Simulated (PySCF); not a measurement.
Excitations are Tamm–Dancoff values on a coarser integration grid. The basis has no diffuse functions, so Rydberg states are missing or too high.

Cartesian coordinates (Å):
SMILES: [CH+]1C=CSC1
```xyz
10

C     -0.9504    -0.6608     0.0510
C     -1.2453     0.6595    -0.3625
S      0.0593     1.6837    -0.4655
C      1.1947     0.3721     0.0649
C      0.3764    -0.8314     0.2875
H     -1.7090    -1.4222     0.1577
H     -2.2356     1.0253    -0.6061
H      1.9585     0.2297    -0.7092
H      1.7202     0.7021     0.9692
H      0.8313    -1.7581     0.6129
```
Charge +1, spin multiplicity 1.

Task: What HOMO–LUMO gap, T1 excitation (TDA), S1 excitation (TDA), brightest of the four lowest singlets (TDA) and S1 oscillator strength does TPSSh-D3(BJ)/def2-TZVP // B3LYP-D3(BJ)/def2-TZVP run with PySCF give?

Result: 
```
Item                                           Value
-------------------------------------------  -------
HOMO–LUMO gap                                4.07 eV
T1 excitation (TDA)                          2.65 eV
S1 excitation (TDA)                          4.94 eV
brightest of the four lowest singlets (TDA)  4.94 eV
S1 oscillator strength                         0.186
```
